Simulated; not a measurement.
`CO[CH]1[CH2][AlH]1`. Total charge 0; spin multiplicity 1.

Z-matrix (Å, degrees):
```
C
O 1 1.399
H 1 1.100 2 111.0
H 1 1.091 2 107.6 3 119.9
H 1 1.099 2 111.7 3 -120.6
C 2 1.396 1 112.6 3 59.0
Al 6 1.940 2 130.7 1 -91.1
C 6 1.547 2 114.9 1 -169.2
H 6 1.100 2 111.6 1 63.2
H 7 1.577 6 162.1 2 69.9
H 8 1.087 6 118.0 2 -103.0
H 8 1.097 6 110.0 2 24.4
```

**Question.** Give the diagnostics of a CCSD(T)/def2-TZVPP run (frozen core, the Gaussian-basis code of the program). (An estimate is asked.)

**Answer.** The calculation gave: T1 = 0.0123, largest single amplitude 0.022, largest double 0.037, (T) share of the correlation energy 4.0 %, 12 CCSD cycles. The RHF solution is stable towards an unrestricted one. T1 lies under the customary mark of 0.02 for closed shells.
